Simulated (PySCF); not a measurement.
**Dipole moment and polarisability of `C1C[SiH2]N[SiH2]1`**

C₂H₉NSi₂.
Cartesian coordinates in Å at the GFN2-xTB, normal-mode sample at 300 K level; atoms count from 1:
```
atom  x, y, z in Å
C1     0.094   -1.328    0.170
C2    -0.935   -0.429    0.865
Si3   -1.128    1.061   -0.380
N4     0.603    1.284   -0.631
Si5    1.578   -0.151   -0.189
H6     0.266   -2.261    0.770
H7    -0.377   -1.660   -0.804
H8    -1.952   -0.919    0.921
H9    -0.700   -0.190    1.853
H10   -1.985    0.432   -1.565
H11   -1.479    2.348    0.088
H12    1.077    2.130   -1.014
H13    2.364   -0.625   -1.275
H14    2.478    0.129    0.914
```

Level: PBE0/def2-SVPD (PySCF), static field, nuclei fixed, core orbitals frozen in the response. The polarisability tensor in these axes (au):

```
x   92.12 -3.04  0.65
y   -3.04 83.19 -3.94
z    0.65 -3.94 73.13
```

Problem. Give the principal values, the mean and the anisotropy Δα = √{½[(α1 − α2)² + (α2 − α3)² + (α1 − α3)²]}.

Solution. Principal values 71.76, 83.45 and 93.23 au; mean 82.81 au = 12.27 Å³ = 13.65 × 10⁻⁴⁰ C²·m²/J; Δα = 18.61 au (22 % of the mean).

Problem. What is the dipole moment, and where does it point?

Solution. (-0.09, 0.16, 0.22) D, 0.29 D in size, pointing from the negative to the positive side. Measured along this direction, the outermost atoms are H13 at the negative end and H11 at the positive end.

Problem. What are the principal values of the traceless quadrupole moment, Θ = ½Σq(3rr − r²1), about the centre of nuclear charge?

Solution. -3.20, -1.90, 5.10 D·Å. The values depend on the origin, since the dipole doesn't vanish. The electronic extent ⟨r²⟩ about the same centre is 681 bohr², a root-mean-square distance of 1.85 Å for the 56 electrons.

Problem. Along which axes do the principal values lie, and how far do the nuclei extend along each?

Solution. Largest value along (0.94, -0.32, 0.09), where the nuclei span 4.53 Å; middle along (0.33, 0.89, -0.32), 4.73 Å; least along (0.02, 0.33, 0.94), 3.04 Å. The strongest response doesn't lie along the longest of the three spans.

Problem. Sum over states: ᾱ = Σ f/ω², ω in Eh. What share falls to these 5 lowest TDDFT singlets (eV, f)? 5.76, 0.0084; 6.26, 0.0120; 6.53, 0.0112; 7.00, 0.0020; 7.11, 0.0039.

Solution. They add up to 0.70 au, 0.8 % of the 82.81 au; the largest single term is 0.23 au, from the state at 6.26 eV. Terms in order: 0.19, 0.23, 0.19, 0.03, 0.06 au. Higher excitations give the rest. The strengths listed sum to 0.038.

This is a thermally displaced structure (GFN2-xTB, normal-mode sample at 300 K), isolated molecule.

These values come from a run that also computed excited states. The run took 19 s wall on an x86-64 server with one thread (shared host).
